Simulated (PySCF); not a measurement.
# C₆ coefficients of unlike pairs at wB97X-V

Calculated with PySCF 2.14 from the dipole response of each species, C₆(A,B) = (3/π) ∫ α_A(iu) α_B(iu) du, in atomic units, from isotropic polarisabilities. For ions this is the dispersion term alone; charge-induced terms of lower order in 1/R come first.

```json
{"species": "Ag", "configuration": "[Kr] 4d10 5s1 (2S)", "basis": "def2-QZVPPD with the def2 core potential (28 electrons) (7s5p4d4f2g)", "relativity": "core potential", "α (bohr³)": "55.69", "C₆ (like pair)": "443.2"}
{"species": "At⁺", "configuration": "[Xe] 4f14 5d10 6s2 6p4 (3P)", "basis": "aug-cc-pwCVTZ-PP with ECP60MDF (8s7p6d4f1g)", "relativity": "core potential", "α (bohr³)": "23.83", "C₆ (like pair)": "238.3"}
{"species": "Ni⁺", "configuration": "[Ar] 3d9 (2D)", "basis": "x2c-TZVPPall with one added diffuse shell each of s, p, d, f type (7s6p5d3f1g)", "relativity": "spin-free X2C", "α (bohr³)": "8.106", "C₆ (like pair)": "27.72"}
```

Question: Estimate C₆ for Ni⁺ with At⁺.

Answer: The integral gives 80.63. The combination rule 2 C_A C_B / (C_A α_B/α_A + C_B α_A/α_B) gives 81.28 and the geometric mean 81.28.

No spin-orbit coupling is included, so At⁺, close to jj coupling, stand for model states.

The other pairs:

```tsv
pair	C₆
Ni⁺, Ag	101.1
At⁺, Ag	301.3
```
